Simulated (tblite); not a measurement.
Species: C2H9BNP.
Structure used (GFN2-xTB), in Å, numbered top down from 1:
```xyz
14
C2H9BNP angstrom
C      1.9221    0.7274   -0.1064
N      0.6336    0.1767    0.2117
C      0.4663   -0.8934    0.8805
B     -1.0883   -1.1998    1.0209
P     -1.5347    0.4107    0.0161
H      2.7402    0.1273    0.3037
H      2.0277    0.7843   -1.1915
H      1.9836    1.7424    0.2902
H      1.3286   -1.4520    1.2551
H     -1.5322   -1.1231    2.1183
H     -1.4678   -2.1539    0.4258
H     -1.2523    0.5632   -1.3210
H     -1.2950    1.6778    0.4940
H     -2.9325    0.6118   -0.1396
```

All values are computed: GFN2-xTB (tblite) harmonic vibrations without scaling, gas phase. This tight-binding method is rough: wavenumbers can miss measured ones by several per cent, in bad cases by 10 to 20. Modes of hydrogen on boron and phosphorus can be 10 to 20 % off. One conformer, not necessarily the lowest.

Problem. How many normal modes are there?

Solution. 14 atoms, non-linear: 3N − 6 = 36.

Problem. What is the point group of the computed structure, and how do the modes divide by symmetry?

Solution. Cs. The vibrations span 22 a′ + 14 a″.

Problem. How many distinct wavenumbers does the calculation give?

Solution. 36: Cs has no degenerate species.

Problem. How many fundamentals are allowed in the infrared by symmetry?

Solution. 36 of 36: in Cs every mode is allowed. All fundamentals are allowed in the Raman spectrum.

Problem. What zero-point energy do the modes add up to?

Solution. ½Σν̃ = 23400 cm⁻¹ = 2.901 eV (36 modes); those above 1550 cm⁻¹ give 1.577 eV of it.

Problem. What thermal excitation has the softest real mode at 298.15 K?

Solution. θ = hcν̃/k = 155 K for 107.4 cm⁻¹, so N1/N0 = 0.6 and ⟨v⟩ = 1/(exp(θ/T) − 1) = 1.5.

Time and hardware: the GFN2-xTB harmonic vibrations run behind this (14 atoms in its input) took 0.32 s of wall time on one thread of Arm Neoverse V1, with a peak memory of 0.17 GiB. The host was shared with other jobs.
